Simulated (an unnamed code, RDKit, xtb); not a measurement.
System: C5H10O, net charge 0, singlet state. SMILES: CCCCC=O

Atoms: C1, C2, C3, C4, C5, O6, H7, H8, H9, H10, H11, H12, H13, H14, H15, H16. Bonds: C1-C2, C1-H7, C1-H8, C1-H9, C2-C3, C2-H10, C2-H11, C3-C4, C3-H12, C3-H13, C4-C5, C4-H14, C4-H15, C5-O6, C5-H16.

Optimised bond lengths (Å) and angles (degrees) at several levels: UFF with RDKit; GFN2-xTB with xtb; SVWN5/def2-TZVP with the unnamed code; PBE0/def2-TZVP with the unnamed code; wB97X-V/def2-TZVP with the unnamed code.

```
coordinate    UFF  GFN2-xTB  SVWN5/def2-TZVP  PBE0/def2-TZVP  wB97X-V/def2-TZVP
----------  -----  --------  ---------------  --------------  -----------------
C1-C2       1.526     1.524            1.507           1.519              1.526
C1-H7           ?     1.088            1.103           1.093              1.095
C1-H8           ?     1.087            1.101           1.092              1.094
C2-C3           ?     1.526            1.508           1.521              1.527
C2-H10          ?     1.093            1.107           1.097              1.098
C3-C4           ?     1.525            1.502           1.515              1.522
C3-H12          ?     1.092            1.106           1.095              1.096
C4-C5           ?     1.500            1.484           1.498              1.506
C2-C1-H7        ?     110.5            111.0           111.1              110.9
C2-C1-H8        ?     110.7            112.2           111.5              111.5
```

Problem. Some entries are withheld; supply them.

Solution. 
- C1-H7, UFF: 1.111
- C1-H8, UFF: 1.110
- C2-C3, UFF: 1.533
- C2-H10, UFF: 1.112
- C3-C4, UFF: 1.536
- C3-H12, UFF: 1.113
- C4-C5, UFF: 1.505
- C2-C1-H7, UFF: 110.3
- C2-C1-H8, UFF: 109.6
